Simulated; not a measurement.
Input (BHLYP/def2-TZVPD single point on the triplet of thietane, whose ground state is a singlet):

Input:
```yaml
crystal:
  periodic: [false, false, false]
  atoms:
    - {symbol: C, position_ang: [0.00079133, 1.31838480, 0.25090871]}
    - {symbol: C, position_ang: [-1.14803330, 0.29356487, 0.21813347]}
    - {symbol: S, position_ang: [-0.00082143, -1.02849276, -0.37741339]}
    - {symbol: C, position_ang: [1.14874706, 0.29267735, 0.21555319]}
    - {symbol: H, position_ang: [0.00201726, 1.98981929, 1.11119910]}
    - {symbol: H, position_ang: [0.00000531, 1.92193042, -0.65634690]}
    - {symbol: H, position_ang: [-1.96942924, 0.50863668, -0.46145987]}
    - {symbol: H, position_ang: [-1.54453009, 0.05090772, 1.20350364]}
    - {symbol: H, position_ang: [1.96877993, 0.50711489, -0.46588418]}
    - {symbol: H, position_ang: [1.54726917, 0.04971300, 1.20003021]}
basis:
  gaussian:
    orbitals: def2-TZVPD
hamiltonian:
  xc: {name: BHLYP}
magnetization: {spin_polarized: true, initial_magnetization: 2}
```

End of the output:

```
integrals: 0.13 GiB planned
1338 factors; their error is unknown
mean field: 1.56 GiB planned
mean field evaluation 1: about -14032.3159 eV, gradient 3.7e1 eV
mean field evaluation 2: about -14031.0869 eV, gradient 4.0e1 eV
mean field evaluation 4: about -14038.8455 eV, gradient 8.0e-1 eV
mean field evaluation 8: about -14038.8539 eV, gradient 4.4e-2 eV
mean field evaluation 16: about -14038.9035 eV, gradient 5.3e-4 eV
mean field -14038.90347644 eV, -515.9201868486 hartree, gradient 5.0e-5 eV, S^2 2.009026; 1 other end points of the search recorded, 0 dependent functions left out
reference -14038.90367816 eV, -515.9201942619 hartree; 21, 19 occupied and 190, 192 virtual orbitals, 1338 factors
Total energy: -14038.90367816 eV, -515.9201942619 hartree
```
